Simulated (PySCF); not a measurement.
Isomers of C5H8O2 and their computed core-level spectra.

The calculation used PySCF 2.14.0, delta-SCF UKS SCAN, pcX-2 on the ionised atom, pcseg-1 elsewhere, spin-free X2C. Geometries: PBE0-D3(BJ)/def2-SVP; isolated species, one conformer each.

Line lists (1s up to Mg, 2p3/2 beyond; areas count atoms within a level, one atom standing for each set equivalent by bonding):
1. C 1s: 291.03 (area 2), 292.52 (area 2), 293.26 (area 1) eV; O 1s: 537.59 (area 1), 538.70 (area 1) eV
2. C 1s: 290.38 (area 1), 290.76 (area 1), 290.77 (area 1), 291.31 (area 1), 294.69 (area 1) eV; O 1s: 537.79 (area 1), 540.05 (area 1) eV
3. C 1s: 290.92 (area 2), 291.06 (area 1), 292.49 (area 1), 294.27 (area 1) eV; O 1s: 537.37 (area 1), 539.33 (area 1) eV
4. C 1s: 290.49 (area 1), 290.75 (area 1), 291.23 (area 1), 292.41 (area 1), 294.47 (area 1) eV; O 1s: 537.54 (area 1), 539.16 (area 1) eV

Structures:
A. `C(O)(=O)[C@H](C=C)C`
B. `COC(=O)C1CC1`
C. `O=C1CCOCC1`
D. `C(=C)COC(=O)C`

Match each list to its structure.

- 1 = C: no other candidate has these counts of sites. C 1s: 291.03 sp3 carbon next to a carbonyl (×2), 292.52 sp3 carbon bound to oxygen (×2), 293.26 ketone carbonyl carbon; O 1s: 537.59 ketone oxygen, 538.70 cyclic ether oxygen.
- 2 = A: another candidate has the same counts of sites, so positions decide. C 1s: 290.38 terminal =CH2 carbon, 290.76 methyl carbon, 290.77 alkene CH carbon, 291.31 sp3 carbon next to a carbonyl, 294.69 carboxylic acid carbon; O 1s: 537.79 acid carbonyl oxygen, 540.05 acid hydroxyl oxygen.
- 3 = B: no other candidate has these counts of sites. C 1s: 290.92 three-membered-ring carbon (×2), 291.06 sp3 carbon next to a carbonyl, 292.49 methoxy carbon, 294.27 ester carbonyl carbon; O 1s: 537.37 ester carbonyl oxygen, 539.33 ester single-bonded oxygen.
- 4 = D: another candidate has the same counts of sites, so positions decide. C 1s: 290.49 terminal =CH2 carbon, 290.75 alkene CH carbon, 291.23 methyl carbon next to a carbonyl, 292.41 sp3 carbon bound to oxygen, 294.47 ester carbonyl carbon; O 1s: 537.54 ester carbonyl oxygen, 539.16 ester single-bonded oxygen.

Run times: 4 timed runs behind this (inputs of 15 atoms) took 49 to 67 s of wall time each, on one thread (processor not recorded).
